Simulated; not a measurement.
Species: Re3+. Configuration: [Xe] 4f14 5d4. Calculated with a radial shooting solver on a logarithmic mesh with Libxc functionals: non-relativistic Kohn-Sham, BLYP, spin-polarised, spherical densities, point nucleus; open shells are filled with parallel spins first (spin-orbit coupling, left out, can overturn this in heavy ions); relativity is left out, which matters for an element this heavy.

Unscreened Slater integrals over Kohn-Sham orbitals (hartree). They are taken over the spin-up orbitals.

F0(5d,5d): 0.54790
F2(5d,5d): 0.28774
F4(5d,5d): 0.19110
F0(5d,5p): 0.61627
F2(5d,5p): 0.31089
G1(5d,5p): 0.37999
G3(5d,5p): 0.23529
F0(5d,4f): 0.70521
F2(5d,4f): 0.16236
F4(5d,4f): 0.075550
G1(5d,4f): 0.056393
G3(5d,4f): 0.051556
G5(5d,4f): 0.040800
F0(5d,5s): 0.63416
G2(5d,5s): 0.27166
F0(5p,5p): 0.72421
F2(5p,5p): 0.39185
F0(5p,4f): 0.89496
F2(5p,4f): 0.26837
G2(5p,4f): 0.10393
G4(5p,4f): 0.086912
F0(5p,5s): 0.75590
G1(5p,5s): 0.52245
F0(4f,4f): 1.6283
F2(4f,4f): 0.79653
F4(4f,4f): 0.50453
F6(4f,4f): 0.36437
F0(4f,5s): 0.96440
G3(4f,5s): 0.11653
F0(5s,5s): 0.79306

Derived for the open shells (J is the average intra-shell exchange parameter used in DFT+U). 5d: Racah B = F2/49 - 5 F4/441 = 0.003706 hartree, C = 35 F4/441 = 0.01517 hartree, C/B = 4.09, F4/F2 = 0.664, J = (F2 + F4)/14 = 0.03420 hartree.

Run time: the calculation behind this took 0.35 s (wall time) on one thread (processor not recorded).
